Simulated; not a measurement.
Polarisabilities and homonuclear dispersion coefficients (atomic units). Level of theory: scalar-relativistic Kohn-Sham, LDA (Slater exchange, Perdew-Wang correlation), spin-polarised, spherical densities, finite nucleus; open shells are filled with parallel spins first (spin-orbit coupling, left out, can overturn this in heavy ions); Fermi nuclear charge, rms radius of each element as measured or else 0.836 A^(1/3) + 0.57 fm (a radial shooting solver on a logarithmic mesh with Libxc functionals). Response by self-consistent Sternheimer equations with the Hartree and adiabatic LDA kernel, the relativistic mass of each level held fixed and spin-orbit coupling left out. For heavy and open-shell atoms this level of theory can miss by tens of per cent. "Uncoupled" leaves out the induced potential. Quadrupole and octupole values are given only where no p, d or f shell is open.

[
 {"species": "Ti2+", "configuration": "[Ar] 3d2", "alpha1 (bohr^3)": "5.271", "alpha1, uncoupled": "6.576", "alpha2 (bohr^5)": "-", "alpha3 (bohr^7)": "-", "C6": "15.77", "C8": "-", "recommended alpha1": "-"},
 {"species": "Np", "configuration": "[Rn] 5f4 6d1 7s2", "alpha1 (bohr^3)": "139.7", "alpha1, uncoupled": "276.5", "alpha2 (bohr^5)": "-", "alpha3 (bohr^7)": "-", "C6": "-", "C8": "-", "recommended alpha1": "151 +/- 20"},
 {"species": "Lr", "configuration": "[Rn] 5f14 7s2 7p1", "alpha1 (bohr^3)": "169.4", "alpha1, uncoupled": "160.1", "alpha2 (bohr^5)": "-", "alpha3 (bohr^7)": "-", "C6": "2520", "C8": "-", "recommended alpha1": "320 +/- 20"},
 {"species": "Cu", "configuration": "[Ar] 3d10 4s1", "alpha1 (bohr^3)": "39.11", "alpha1, uncoupled": "59.55", "alpha2 (bohr^5)": "391.8", "alpha3 (bohr^7)": "5788", "C6": "249.7", "C8": "11490", "recommended alpha1": "46.5 +/- 0.5"},
 {"species": "Cf+", "configuration": "[Rn] 5f10 7s1", "alpha1 (bohr^3)": "49.11", "alpha1, uncoupled": "84.43", "alpha2 (bohr^5)": "-", "alpha3 (bohr^7)": "-", "C6": "438.5", "C8": "-", "recommended alpha1": "-"}
]

Recommended values: Schwerdtfeger and Nagle, table of static dipole polarisabilities (2023 update), measured or computed.

Cost: 5 timed runs behind this took 0.7 to 3.2 s of wall time each (median 2.1 s), on one thread (processor not recorded).
